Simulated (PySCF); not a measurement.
CH4ClGaO2, singlet, geometry from GFN2-xTB (such geometries of metal compounds can be far from the true shape); HF/6-31G, ddCOSMO(dimethylsulfoxide) (PySCF).

Input for PySCF:
```python
from pyscf import gto, scf, solvent

mol = gto.Mole()
mol.atom = '''
    Ga    0.065462    0.149326    0.092040
    Cl   -0.170087   -0.620802    2.005165
    O     0.711761    1.750236   -0.219874
    H     0.982297    2.333415    0.487767
    O    -0.391572   -0.814716   -1.307374
    C    -0.303736   -0.458986   -2.681588
    H     0.343166   -1.182049   -3.184030
    H    -1.306381   -0.502377   -3.113525
    H     0.103987    0.545296   -2.823764
'''
mol.basis = '6-31g'
mol.charge = 0
mol.spin = 0
mol.verbose = 4
mol.build()

mf = scf.RHF(mol)
mf = mf.ddCOSMO()
mf.with_solvent.eps = 46.826
mf.kernel()
```

It wrote (shortened):

```
PySCF version 2.14.0

[INPUT] verbose = 4
[INPUT] num. atoms = 9
[INPUT] num. electrons = 74
[INPUT] charge = 0
[INPUT] spin (= nelec alpha-beta = 2S) = 0
[INPUT] symmetry False subgroup None
[INPUT] Mole.unit = angstrom
[INPUT] Symbol           X                Y                Z      unit          X                Y                Z       unit  Magmom
[...]
nuclear repulsion = 464.378598497573
number of shells = 41
number of NR pGTOs = 218
number of NR cGTOs = 75
basis = 6-31g
ecp = {}

******** <class 'pyscf.solvent._attach_solvent.ddCOSMORHF'> ********
method = ddCOSMORHF
initial guess = minao
damping factor = 0
level_shift factor = 0
DIIS = <class 'pyscf.scf.diis.CDIIS'>
diis_start_cycle = 1
diis_space = 8
diis_damp = 0
SCF conv_tol = 1e-09
SCF conv_tol_grad = None
SCF max_cycles = 50
direct_scf = True
direct_scf_tol = 1e-13
******** <class 'pyscf.solvent.ddcosmo.ddCOSMO'> ********
lebedev_order = 17 (110 grids per sphere)
lmax = 6
eta = 0.1
eps = 46.826
frozen = False
equilibrium_solvation = False
radial grids:
    Treutler-Ahlrichs [JCP 102, 346 (1995); DOI:10.1063/1.469408] (M4) radial grids

becke partition: Becke, JCP 88, 2547 (1988); DOI:10.1063/1.454033
pruning grids: <function nwchem_prune>
grids dens level: 3
symmetrized grids: False
atomic radii adjust function: <function treutler_atomic_radii_adjust>
Set gradient conv threshold to 3.16228e-05
Initial guess from minao.
tot grids = 121298
ddCOSMO E_diel = -0.00057461209693676
Solvent Energy = -0.00057461209693676
init E= -2572.21645652273
[...]
ddCOSMO E_diel = -0.02158567629661
Solvent Energy = -0.02158567629661
cycle= 1 E= -2572.25768270895  delta_E= -0.0412  |g|= 0.672  |ddm|= 2.93
[...]
ddCOSMO E_diel = -0.0151600344229121
Solvent Energy = -0.0151600344229121
cycle= 2 E= -2572.32582258633  delta_E= -0.0681  |g|= 0.422  |ddm|= 0.819
[...]
ddCOSMO E_diel = -0.0171536340813189
Solvent Energy = -0.0171536340813189
cycle= 3 E= -2572.35875062994  delta_E= -0.0329  |g|= 0.0443  |ddm|= 0.295
[...]
ddCOSMO E_diel = -0.0171471466328387
Solvent Energy = -0.0171471466328387
cycle= 4 E= -2572.359349712  delta_E= -0.000599  |g|= 0.0113  |ddm|= 0.063
[...]
ddCOSMO E_diel = -0.0172003023904503
Solvent Energy = -0.0172003023904503
cycle= 5 E= -2572.35938780501  delta_E= -3.81e-05  |g|= 0.00277  |ddm|= 0.0155
[...]
ddCOSMO E_diel = -0.0172262199561246
Solvent Energy = -0.0172262199561246
cycle= 6 E= -2572.35939112795  delta_E= -3.32e-06  |g|= 0.00106  |ddm|= 0.00505
[...]
ddCOSMO E_diel = -0.0172374111267342
Solvent Energy = -0.0172374111267342
cycle= 7 E= -2572.35939168856  delta_E= -5.61e-07  |g|= 0.000336  |ddm|= 0.00193
[...]
ddCOSMO E_diel = -0.0172419492680995
Solvent Energy = -0.0172419492680995
cycle= 8 E= -2572.35939179523  delta_E= -1.07e-07  |g|= 0.000109  |ddm|= 0.00107
[...]
ddCOSMO E_diel = -0.0172423325429579
Solvent Energy = -0.0172423325429579
cycle= 9 E= -2572.35939180103  delta_E= -5.8e-09  |g|= 3.97e-05  |ddm|= 0.000223
[...]
ddCOSMO E_diel = -0.0172422731553458
Solvent Energy = -0.0172422731553458
cycle= 10 E= -2572.35939180178  delta_E= -7.49e-10  |g|= 8.84e-06  |ddm|= 8.37e-05
[...]
ddCOSMO E_diel = -0.0172422380063505
Solvent Energy = -0.0172422380063505
Extra cycle  E= -2572.35939180182  delta_E= -3.59e-11  |g|= 4.11e-06  |ddm|= 1.84e-05
converged SCF energy = -2572.35939180182
```
